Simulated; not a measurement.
`S[Si@H]1O[C@@H]1Cl` + H–F → `F[Si@H]1O[C@@H]1Cl` + H₂S at 600 K and 1 bar (ligand exchange at the Si–S bond).

Calculated with an electronic-structure code (gas phase, PBE0-D4/def2-TZVP geometries, no zero-point term in ΔE). CCSD(T)/CBS is the MP2 limit (def2-TZVPP, def2-QZVPP) plus CCSD(T) − MP2 in def2-TZVPP, frozen cores. This one scheme is used for every species. One conformer a species, not always the lowest.

| species | CCSD(T)/CBS energy (Eh) | H − E (kJ/mol) | S (J/(mol·K)) |
| --- | --- | --- | --- |
| `S[Si@H]1O[C@@H]1Cl` | -1261.67177 | 160.9 | 427.2 |
| H–F | -100.39570 | 42.3 | 194.0 |
| `F[Si@H]1O[C@@H]1Cl` | -963.12176 | 135.3 | 388.5 |
| H₂S | -398.97279 | 60.8 | 230.9 |

H − E and S are ideal-gas, rigid-rotor, harmonic terms from PBE0-D4/def2-TZVP, for one conformer and one mirror image of each species. 1 Eh = 2625.50 kJ/mol, R = 8.31446 J/(mol·K).

Problem. By hand: ΔE, ΔH, ΔS and ΔG.

Solution. ΔE = (-963.12176) + (-398.97279) − (-1261.67177) − (-100.39570) = -0.02708 Eh = -71.1 kJ/mol. Δ(H − E) = 135.3 + 60.8 − 160.9 − 42.3 = -7.1, so ΔH = -78.2 kJ/mol. ΔS = 388.5 + 230.9 − 427.2 − 194.0 = -1.8 J/(mol·K). ΔG = -78.2 − 600 × (-1.8)/1000 = -77.1 kJ/mol.

Problem. By hand: the equilibrium constant, and the temperature at which ΔG would vanish if ΔH and ΔS stayed fixed.

Solution. log₁₀ K = −ΔG/(RT ln 10) = 6.7. ΔG = 0 at ΔH/ΔS = 43444 K, far beyond where these terms or the molecules hold.

The number of gas molecules stays the same, so ΔS is small and ΔH decides. A doubt of 5 kJ/mol in ΔE shifts log₁₀ K by 0.4 here. Other conformers and mirror images would add mixing entropy, several J/(mol·K) or more a flexible species. These are equilibria of isolated gas molecules and say nothing of rates. Largest T1 diagnostic: 0.014 (customary marks: 0.02 for closed shells, 0.045 for open ones).

Wall-clock times of runs on species here (2 to 8 atoms): PBE0-D4/def2-TZVPP single point (4 runs), 0.15 to 4 s each; MP2/def2-QZVPP single point (2 runs), 15 to 21 s each; PBE0-D4/def2-TZVP relaxation (4 runs), 0.6 to 47 s each; PBE0-D4/def2-TZVP vibrational analysis (4 runs), 1.2 s to 2.3 min each. They ran on 2 to 4 threads of Arm Neoverse V1 or Arm Neoverse V2 (where recorded). Some hosts were shared with other jobs. The program was a development build.
